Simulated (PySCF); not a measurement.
Someone meant to run TPSS/def2-SVP (PySCF) on F3Sn (SMILES [F][Sn+]([F])[F]), charge +1, singlet, geometry from GFN2-xTB (such geometries of metal compounds can be far from the true shape) (core potentials on Sn).

Here is a job for PySCF.
```python
from pyscf import gto, scf, dft

mol = gto.Mole()
mol.atom = '''
    Sn    0.000000   -0.000000    0.000000
    F    -1.725569   -1.090080    0.066814
    F    -0.010204    1.880154   -0.797021
    F     1.735773   -0.790074    0.730207
'''
mol.basis = 'def2-svp'
mol.ecp = {'Sn': 'def2-svp'}
mol.charge = 1
mol.spin = 0
mol.verbose = 4
mol.build()

mf = dft.RKS(mol)
mf.xc = 'tpss'
mf.disp = 'd3-bj'
mf.kernel()
```

Output, abridged:

```
basis = def2-svp
ecp = {'Sn': 'def2-svp'}

******** <class 'pyscf.dft.rks.RKS'> ********
method = RKS
initial guess = minao
damping factor = 0
level_shift factor = 0
DIIS = <class 'pyscf.scf.diis.CDIIS'>
diis_start_cycle = 1
diis_space = 8
diis_damp = 0
SCF conv_tol = 1e-09
SCF conv_tol_grad = None
SCF max_cycles = 50
direct_scf = True
direct_scf_tol = 1e-13
XC library pyscf.dft.libxc version 7.1.2
    S. Lehtola, C. Steigemann, M. J. T. Oliveira, and M. A. L. Marques,  SoftwareX 7, 1–5 (2018)
XC functionals = tpss
    J. Tao, J. P. Perdew, V. N. Staroverov, and G. E. Scuseria,  Phys. Rev. Lett. 91, 146401 (2003)
    J. P. Perdew, J. Tao, V. N. Staroverov, and G. E. Scuseria,  J. Chem. Phys. 120, 6898 (2004)
    J. Tao, J. P. Perdew, V. N. Staroverov, and G. E. Scuseria,  Phys. Rev. Lett. 91, 146401 (2003)
    J. P. Perdew, J. Tao, V. N. Staroverov, and G. E. Scuseria,  J. Chem. Phys. 120, 6898 (2004)
radial grids:
    Treutler-Ahlrichs [JCP 102, 346 (1995); DOI:10.1063/1.469408] (M4) radial grids

becke partition: Becke, JCP 88, 2547 (1988); DOI:10.1063/1.454033
pruning grids: <function nwchem_prune>
grids dens level: 3
symmetrized grids: False
atomic radii adjust function: <function treutler_atomic_radii_adjust>
small_rho_cutoff = 0
Set gradient conv threshold to 3.16228e-05
Initial guess from minao.
tot grids = 64744
Traceback (most recent call last):
  File "input.py", line 20, in <module>
  File "<string>", line 2, in kernel
  File "site-packages/pyscf/scf/hf.py", line 2099, in scf
  File "site-packages/pyscf/scf/hf.py", line 133, in kernel
  File "site-packages/pyscf/scf/hf.py", line 311, in energy_tot
  File "site-packages/pyscf/scf/dispersion.py", line 256, in check_disp
ValueError: Unknown dispersion version d3-bj.
```

**Question.** What went wrong, and how is it mended?

**Answer.** The dispersion key is misspelt. The program stops before any SCF cycle: `ValueError: Unknown dispersion version d3-bj.`. Mend: drop it, as the mended run does, or spell it d3bj.
```diff
 mf.xc = 'tpss'
-mf.disp = 'd3-bj'
 mf.kernel()
```
The mended run converges to -513.17581 Eh.
